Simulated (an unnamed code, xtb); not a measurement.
# C4H8N2O: which of two isomers lies lower

Structure X: `C/N=C/CNC=O`, a singlet. Structure Y: `C/N=C/C(=O)NC`, a singlet. Both are isolated molecules in the gas phase, relaxed with PBE-D3(BJ)/def2-SVP; the shapes shown needn't be the lowest conformers.

X (Å):

```yaml
atoms:
  - { symbol: C, position_ang: [0.3470, 1.0756, 2.8886] }
  - { symbol: C, position_ang: [-0.0356, 1.3298, 0.5817] }
  - { symbol: C, position_ang: [0.0995, 0.9080, -0.8538] }
  - { symbol: C, position_ang: [1.1460, -0.8971, -2.1467] }
  - { symbol: N, position_ang: [0.4936, 0.6452, 1.5194] }
  - { symbol: N, position_ang: [0.8689, -0.3049, -0.9532] }
  - { symbol: O, position_ang: [0.7778, -0.4739, -3.2358] }
  - { symbol: H, position_ang: [1.3510, 1.2281, 3.3385] }
  - { symbol: H, position_ang: [-0.2461, 2.0140, 3.0130] }
  - { symbol: H, position_ang: [-0.1358, 0.2694, 3.4809] }
  - { symbol: H, position_ang: [-0.6197, 2.2650, 0.7694] }
  - { symbol: H, position_ang: [0.5635, 1.7353, -1.4425] }
  - { symbol: H, position_ang: [-0.9155, 0.7864, -1.3026] }
  - { symbol: H, position_ang: [1.1961, -0.6834, -0.0552] }
  - { symbol: H, position_ang: [1.7610, -1.8348, -2.0180] }
```

Y (Å):

```
atom    x (Å)    y (Å)    z (Å)
   C  -1.0683   0.1062   3.4313
   C   0.4395   0.1833   1.6284
   C   0.8584   0.5660   0.2275
   C   0.0709   1.7230  -1.8030
   N  -0.7114   0.4932   2.0886
   N  -0.1020   1.2572  -0.4500
   O   1.9691   0.2588  -0.2100
   H  -1.3317   1.0129   4.0169
   H  -0.2715  -0.4557   3.9744
   H  -1.9895  -0.5144   3.4018
   H   1.2187  -0.3801   2.1959
   H  -0.9682   1.4196   0.0748
   H  -0.6788   1.2794  -2.4933
   H  -0.0053   2.8296  -1.8735
   H   1.0825   1.4148  -2.1313
```

Quicker runs give these differences E(Y) − E(X): GFN2-xTB −16.6 kJ/mol; HF/STO-3G −26.3 kJ/mol (at GFN2-xTB geometries); r2SCAN-D4/def2-SVP −21.3 kJ/mol (at GFN2-xTB geometries).

Task: Estimate E(Y) − E(X) at the level CCSD(T)/def2-SVP + ΔMP2/def2-TZVPP.

Result: Calculated at CCSD(T)/def2-SVP + ΔMP2/def2-TZVPP: E(Y) − E(X) = −12.7 kJ/mol, so structure Y lies lower.

How the difference moves with the method:

```csv
level,geometry,E(Y) − E(X) (kJ/mol),departure from the last row (kJ/mol),"job, with rough time for the two"
GFN2-xTB,GFN2-xTB,−16.6,−3.8,optimisation
HF/STO-3G,GFN2-xTB,−26.3,−13.5,"single point, 0.36 s"
r2SCAN-D4/def2-SVP,GFN2-xTB,−21.3,−8.6,"single point, 3.3 s"
PBE-D3(BJ)/def2-SVP,PBE-D3(BJ)/def2-SVP,−16.7,−3.9,"optimisation, 35 s"
HF/def2-SVP,PBE-D3(BJ)/def2-SVP,−13.2,−0.5,part of the CCSD(T) run
MP2/def2-SVP,PBE-D3(BJ)/def2-SVP,−15.8,−3.1,part of the CCSD(T) run
CCSD(T)/def2-SVP,PBE-D3(BJ)/def2-SVP,−15.9,−3.1,single point
CCSD(T)/def2-SVP + ΔMP2/def2-TZVPP,PBE-D3(BJ)/def2-SVP,−12.7,,"single point, 73 s"
```

As drawn, both hold the same kinds of bond in the same numbers. Structure X has 1 methyl group, Y 2.

None of the levels shown reverses the order. The largest departure from CCSD(T)/def2-SVP + ΔMP2/def2-TZVPP is that of HF/STO-3G, 13.5 kJ/mol. A small imaginary or near-zero mode remains, so no thermal terms are given. The last row adds to CCSD(T) the change of the MP2 difference between the two basis sets, here +3.1 kJ/mol.

The correlated steps freeze 7 core orbitals. Run with the unnamed code, xtb 6.7.1; the last row on 4 threads of Arm Neoverse V1 on a shared host.

Wall-clock times with 15 atoms in the input: unnamed code (10 runs), 0.18 to 29 s each. They ran on 4 threads of Arm Neoverse V1. The machines were shared, so the times are rough. The unnamed code was a development build.
